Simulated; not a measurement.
Values are calculated unless marked as measured or tabulated.
The nobelium ion No70+, 32 electrons, occupied as [Ar] 3d9 4s2 4p2 4d1 (not the ground configuration). Code: a radial shooting solver on a logarithmic mesh with Libxc functionals. Model: Dirac Kohn-Sham, BP86, spin-unpolarised, spherical densities, point nucleus; open shells fill j = l - 1/2 first.

Normalised radial functions P(r) = r R(r) (large component), r in bohr:

r           4p1/2
0.001005   0.1151
0.001429   0.1532
0.002031   0.2065
0.002888   0.2817
0.00414    0.3897
0.005886   0.5343
0.00837    0.7189
0.012      0.9279
0.01706    1.0808
0.02426    1.0350
0.03449    0.5893
0.04943   -0.3580
0.07029   -1.3371
0.09995   -1.3250
0.1433     0.3586
0.2037     2.1938
0.2896     2.0579
0.4118     0.7134
0.5903     0.0722
0.8394     0.0016

4p1/2: eigenvalue -5756.8 eV, 2 radial nodes at r = 0.0439, 0.135 bohr, <r> = 0.238 bohr, 90 % of the charge inside 0.342 bohr.

Cost: the run behind this took 0.14 s of wall time on one thread (processor not recorded).
